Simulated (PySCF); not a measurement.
Someone meant to run DF-HF/def2-SVP run with PySCF on Cl₄OW, charge -1, doublet, geometry from GFN2-xTB (such geometries of metal compounds can be far from the true shape) (the multiplicity is a formal guess) (core potentials on W).

PySCF was given this input:
```python
from pyscf import gto, scf

mol = gto.Mole()
mol.atom = '''
    W     0.21562861   -0.06627311   -0.11796437
    O     1.64082851   -0.50430608   -0.89765128
    Cl    0.44570731   -0.51632244    2.16823986
    Cl   -1.28055533    0.77291167   -1.71151791
    Cl   -1.23781626   -1.89865845   -0.08016462
    Cl    0.36189104    2.16787270    0.55935875
'''
mol.basis = 'def2-svp'
mol.ecp = {'W': 'def2-svp'}
mol.charge = 0
mol.spin = 1
mol.verbose = 4
mol.build()

mf = scf.UHF(mol)
mf = mf.density_fit(auxbasis='def2-universal-jkfit')
mf.kernel()
```

Output, abridged:

```
Traceback (most recent call last):
  File "input.py", line 17, in <module>
  File "site-packages/pyscf/gto/mole.py", line 2604, in build
  File "site-packages/pyscf/gto/mole.py", line 2392, in nelec
RuntimeError: Electron number 90 and spin 1 are not consistent
Note mol.spin = 2S = Nalpha - Nbeta, not 2S+1
```

Problem. Find the mistake and give the fix.

Solution. The charge was typed as 0. The program stops before any SCF cycle: `RuntimeError: Electron number 90 and spin 1 are not consistent`. Mend: charge=-1.
```diff
 mol.ecp = {'W': 'def2-svp'}
-mol.charge = 0
+mol.charge = -1
 mol.spin = 1
```
The mended run converges to -1978.92575 Eh.
